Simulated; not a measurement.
Charge is removed step by step from the 5f up level of the neptunium ion Np+, starting from [Rn] 5f(up 4, down 0) 6d1 7s1. All-electron calculation, scalar-relativistic Kohn-Sham, PBE, spin-polarised, spherical densities, point nucleus; open shells are filled with parallel spins first (spin-orbit coupling, left out, can overturn this in heavy ions). Program: a radial shooting solver on a logarithmic mesh with Libxc functionals.

removed (e)  E - E(0) (eV)  eigenvalue (eV)  E minus straight line (eV)
0                    0.000          -11.282                       0.000
0.25                 3.189          -14.157                      -1.133
0.5                  7.114          -17.160                      -1.530
0.75                11.804          -20.278                      -1.162
1                   17.288          -23.503                       0.000

Removing the whole electron costs 17.288 eV by Delta-SCF, against 11.282 eV from minus the eigenvalue at the starting occupation. Slater's transition state (half an electron removed) gives 17.160 eV. Integrating minus the eigenvalue over the occupation (Janak's theorem) gives 17.237 eV. In this scalar-relativistic scheme the density is built from large components alone, so the theorem holds only approximately. The mean slope of the eigenvalue, de/dn, is 12.2 eV per electron.

Cost: 5 timed runs behind this took 0.4 to 0.43 s of wall time each (median 0.42 s), on one thread (processor not recorded).
